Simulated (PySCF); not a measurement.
## From a raw peak list to a structure

Formula C$_{5}$H$_{5}$NO. The spectrum was simulated from the full spin Hamiltonian at 700 MHz with 1.0 Hz Lorentzian lines, from shifts rounded to 0.01 ppm and J to 0.1 Hz, couplings under 1 Hz left out. Exchangeable protons (1H) are left uncoupled and out of the list.

```tsv
region	integral (H)	ppm	Hz	height
1	1	8.335	5834.2	56
1		8.333	5833.0	57
1		8.327	5829.1	57
1		8.326	5827.9	57
2	1	8.132	5692.6	99
2		8.128	5689.5	100
3	1	7.250	5075.1	25
3		7.248	5073.9	26
3		7.246	5072.0	25
3		7.244	5070.9	25
3		7.237	5065.9	34
3		7.235	5064.7	35
3		7.233	5062.8	35
3		7.231	5061.7	34
4	1	7.170	5018.8	58
4		7.162	5013.7	57
4		7.157	5009.6	42
4		7.149	5004.5	41
```

PySCF calculation with geometry: PBE0-D3(BJ)/def2-SVP, NMR shieldings at PBE0/pcSseg-1/GIAO and spin–spin couplings from B3LYP/pcJ-1 (spin–dipole term only in couplings to heteroatoms); relativity neglected, in vacuum, one computed conformer.

Referencing at the same level of theory: TMS for 1H.

Problem. Analyse the multiplets.

Solution. 1H NMR (700 MHz, computed): δ 8.33 (dd, J = 5.1, 1.2 Hz, 1H), 8.13 (d, J = 3.1 Hz, 1H), 7.24 (ddd, J = 9.2, 3.1, 1.2 Hz, 1H), 7.16 (dd, J = 9.2, 5.1 Hz, 1H), 3.85 (br s, 1H). These are first-order names from the parameters used; overlap and second-order distortion can hide them in the list.

Problem. What is the compound?

Solution. `InChI=1S/C5H5NO/c7-5-2-1-3-6-4-5/h1-4,7H`.

Structure with atom numbers: `[OH:1][c:2]1[cH:3][cH:4][cH:5][n:6][cH:7]1`; H(Xn) means a hydrogen on atom n.

1. δ 8.33: H(C5), hydrogen on an aromatic CH next to a ring nitrogen, coupled to H(C4) (5.1 Hz), H(C3) (1.2 Hz).
2. δ 8.13: H(C7), hydrogen on an aromatic CH next to a ring nitrogen, coupled to H(C3) (3.1 Hz).
3. δ 7.24: H(C3), hydrogen on an aromatic CH, coupled to H(C4) (9.2 Hz), H(C7) (3.1 Hz), H(C5) (1.2 Hz).
4. δ 7.16: H(C4), hydrogen on an aromatic CH, coupled to H(C3) (9.2 Hz), H(C5) (5.1 Hz).
5. δ 3.85: H(O1), hydrogen on a phenol-type oxygen.

The shifts were computed for this structure.

Exchangeable OH/NH protons stand at their gas-phase positions; hydrogen bonding in a real sample shifts them, mostly to higher δ. Multiplet labels drop couplings under 1 Hz and merge nearly equal ones. Unscaled 3J(H,H) at this level run about 9 % above measured values.

Wall-clock times with 12 atoms in the input: PBE0/pcSseg-1 NMR shielding, 14 s; B3LYP/pcJ-1 indirect spin-spin coupling, 22 s. They ran on one thread (processor not recorded). Each time covers all that its run computed.
